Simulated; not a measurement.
`N[SiH2]C(O)(F)F` + H₂ → `OC(F)(F)[SiH3]` + NH₃  (hydrogenolysis of the Si–N bond)

Gas-phase electronic energies from the program, PBE0-D4/def2-TZVP geometries. CCSD(T)/CBS adds triple-zeta CCSD(T) − MP2 to the extrapolated MP2 energy (def2 sets, frozen cores). This one scheme is used for every species. DFT in def2-TZVPP. B3LYP here is the variant with VWN-RPA as its local correlation; programs differ in this. Each species was taken in one conformer, which may not be the lowest.

`N[SiH2]C(O)(F)F`:

Cartesian coordinates in Å:
```
N 0.296 -1.856 -0.475
Si 0.412 -0.205 -0.886
C -0.120 1.001 0.527
O -1.412 0.810 0.885
F 0.069 2.306 0.146
F 0.690 0.853 1.628
H 0.969 -2.272 0.147
H -0.607 -2.293 -0.381
H 1.825 0.136 -1.167
H -0.488 0.094 -2.024
H -1.633 1.425 1.599
```

H₂:

Z-matrix (Å, degrees):
```
H
H 1 0.746
```

`OC(F)(F)[SiH3]`:

Z-matrix (Å, degrees):
```
C
F 1 1.371
F 1 1.371 2 104.2
O 1 1.352 2 110.0 3 -117.8
Si 1 1.928 2 110.6 3 119.0
H 4 0.968 1 108.9 2 57.1
H 5 1.481 1 108.0 2 -177.2
H 5 1.481 1 108.0 2 62.4
H 5 1.481 1 107.1 2 -57.4
```

NH₃:

Z-matrix (Å, degrees):
```
N
H 1 1.013
H 1 1.013 2 107.1
H 1 1.013 2 107.1 3 -114.5
```

| level | ΔE (kJ/mol) | difference from CCSD(T)/CBS |
| --- | --- | --- |
| PBE-D4 | 31.7 | -3.7 |
| r2SCAN-D4 | 37.5 | 2.1 |
| PBE0-D4 | 31.4 | -4.0 |
| B3LYP-D4 | 35.4 | 0.0 |
| ωB97X-V | 34.0 | -1.4 |
| ωB97M-V | 36.3 | 0.9 |
| B2PLYP | 32.7 | -2.7 |
| PBE | 26.9 | -8.5 |
| r2SCAN | 36.1 | 0.7 |
| PBE0 | 27.3 | -8.1 |
| B3LYP | 27.9 | -7.5 |
| HF/def2-TZVPP | 23.7 | -11.7 |
| MP2/def2-TZVPP | 39.8 | 4.4 |
| SCS-MP2/def2-TZVPP | 35.6 | 0.2 |
| CCSD/def2-TZVPP | 30.2 | -5.2 |
| CCSD(T)/def2-TZVPP | 32.7 | -2.7 |
| HF/def2-QZVPP | 24.2 | -11.2 |
| MP2/def2-QZVPP | 41.5 | 6.1 |
| SCS-MP2/def2-QZVPP | 37.4 | 2.0 |
| HF/CBS(def2) | 24.3 | -11.1 |
| MP2/CBS(def2) | 42.5 | 7.1 |
| CCSD/CBS(def2) | 33.0 | -2.4 |
| CCSD(T)/CBS | 35.4 | 0 |

Largest T1 diagnostic among the species: 0.013.

In def2-TZVPP, CCSD(T) changes the Hartree–Fock value by +8.9 kJ/mol (the triples alone add +2.4 kJ/mol) and MP2 changes it by +16.1 kJ/mol. The D4 term adds +7.5 kJ/mol with B3LYP and +4.2 kJ/mol with PBE0; it sums over pairs of atoms, weighted by their polarisabilities, and B3LYP, whose exchange is more repulsive, gets the larger term.

CCSD(T)/CBS has its own doubt, a few kJ/mol and more with outer-core shells, so smaller differences from it don't rank the levels.

Wall-clock times of runs on species here (2 to 11 atoms): B97M-V/def2-TZVPP single point (2 runs), 0.15 to 1.2 s each on 2 threads; PBE-D4/def2-TZVPP single point (4 runs), 0.1 to 2.7 s each on 2 to 4 threads; r2SCAN-D4/def2-TZVPP single point (4 runs), 0.2 to 5.5 s each on 2 to 4 threads; CCSD(T)/def2-QZVPP single point (2 runs), 0.15 to 10 s each on 2 threads; PBE0-D4/def2-TZVP relaxation (4 runs), 0.15 to 38 s each on 2 to 4 threads; CCSD(T)/def2-TZVPP single point (4 runs), 0.1 s to 5.4 min each on 2 to 4 threads. They ran on various AMD EPYC and Arm Neoverse processors (where recorded). Some hosts were shared, so the times are rough. The program was a development build.
